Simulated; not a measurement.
All-electron atom: Cm III in [Rn] 5f7 7s1 (not the ground configuration).

Calculated with a radial shooting solver on a logarithmic mesh with Libxc functionals: scalar-relativistic Kohn-Sham, r2SCAN, spin-polarised, spherical densities, finite nucleus; open shells are filled with parallel spins first (spin-orbit coupling, left out, can overturn this in heavy ions); meta-GGA in the generalised Kohn-Sham scheme; Fermi nuclear charge, rms radius 5.8153 fm.

Energy parts (hartree):
| part | energy |
|---|---|
| total | -31202.6011 |
| kinetic | 37340.6329 |
| electron-nucleus | -79512.6522 |
| Hartree | 11479.3634 |
| exchange-correlation | -509.9452 |

Orbitals (lengths in bohr, moments of r in powers of bohr; r(90%) holds 90 % of the orbital's charge):
orbital,occ.,eigenvalue (hartree),r(90%),<r^4>,<r>
1s up,1,-4735.454,0.0238,1.558e-07,0.01280
1s down,1,-4735.454,0.0238,1.558e-07,0.01280
2s down,1,-902.1233,0.0841,0.00002087,0.05370
2s up,1,-902.1232,0.0841,0.00002087,0.05370
2p up,3,-738.2070,0.0830,0.00001987,0.05065
2p down,3,-738.2067,0.0830,0.00001987,0.05065
3s up,1,-232.0081,0.204,0.0007330,0.1386
3s down,1,-231.9636,0.204,0.0007328,0.1386
3p up,3,-186.8178,0.215,0.0009046,0.1438
3p down,3,-186.7711,0.215,0.0009044,0.1438
3d up,5,-149.9712,0.203,0.0007043,0.1312
3d down,5,-149.9357,0.203,0.0007039,0.1312
4s up,1,-61.41851,0.427,0.01445,0.2987
4s down,1,-61.39748,0.427,0.01447,0.2988
4p up,3,-46.63037,0.466,0.02047,0.3233
4p down,3,-46.61694,0.466,0.02047,0.3234
4d up,5,-32.54193,0.494,0.02548,0.3349
4d down,5,-32.52500,0.494,0.02544,0.3349
4f up,7,-17.96998,0.505,0.02752,0.3276
4f down,7,-17.93321,0.504,0.02739,0.3276
5s up,1,-14.50970,0.869,0.2520,0.6166
5s down,1,-14.38475,0.865,0.2476,0.6139
5p up,3,-9.88498,0.987,0.4176,0.6951
5p down,3,-9.71000,0.982,0.4100,0.6915
5d up,5,-5.17853,1.17,0.8202,0.8069
5d down,5,-4.96319,1.17,0.8156,0.8034
6s up,1,-2.73444,1.90,5.746,1.340
6s down,1,-2.55981,1.95,6.286,1.367
6p up,3,-1.58961,2.37,13.93,1.649
6p down,3,-1.47013,2.42,14.93,1.683
5f up,7,-0.88852,1.89,6.014,1.191
5f down,0,-0.67669,2.00,7.721,1.236
7s up,1,-0.63478,4.61,195.9,3.257

The highest occupied level is 7s up at -17.273 eV. The configuration is held as typed, so some empty levels lie below it. Summed over all electrons, <r^2> = 62.40 bohr^2, which gives a Langevin (diamagnetic) susceptibility term of -49.4 x 10^-6 cm^3/mol. The spin density at the nucleus is 325.2 e/bohr^3 (1s 1.6, 2s -1.4, 3s -37.7, 4s 48.9, 5s -153.1, 6s 139.1, 7s 327.8). The density falls to 0.001 e/bohr^3 at r = 4.24 bohr. Spin moment in Bohr magnetons: 8.

Cost: the calculation behind this needed 0.4 s of wall time on one thread (processor not recorded).
